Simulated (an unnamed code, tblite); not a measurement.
Cost and result up the ladder for Cu(AsH3)(OMe) (CH6AsCuO) (10 atoms). Total charge 0; singlet. Geometry: r2SCAN-D4/def2-SVP.

Cartesian coordinates in Å:
```
Cu -0.3902 0.2284 -0.2406
As 0.0259 2.1954 -1.1708
H 0.6641 3.2946 -0.3492
H -1.0881 3.0361 -1.7583
H 0.9672 2.2997 -2.3523
O -0.8122 -1.3332 0.4740
C -0.0184 -2.2146 1.1814
H 0.8454 -2.6155 0.6000
H -0.6078 -3.1033 1.4988
H 0.4140 -1.7876 2.1171
```

The unnamed code on 4 threads of Arm Neoverse N1 on a shared host; xTB runs through tblite. Times are rough, summed over both states, and most runs start from the orbitals of an earlier one. PBE0-D4/def2-TZVP serves as the yardstick here, not as an exact answer. The other state is a doublet.

The xTB rows come from tblite.

Raw xTB energies of ions are shifted by several eV.

```csv
level,functions,vertical IE (eV),difference from PBE0-D4/def2-TZVP (eV)
GFN2-xTB,32,12.35,4.70
PBE0-D4/def2-TZVP,191,7.65,0.00
PBE-D4/def2-TZVP,191,7.64,-0.01
r2SCAN-D4/def2-TZVP (with forces),191,7.58,-0.06
GFN1-xTB,38,13.00,5.36
```

Problem. Estimate how long each takes.

Solution. PBE-D4/def2-TZVP 12 s; PBE0-D4/def2-TZVP 34 s; r2SCAN-D4/def2-TZVP (with forces) 40 s. On shared hardware such times vary by a factor of up to 3.

Run times: The machines were shared with other jobs. The unnamed code was a development build.
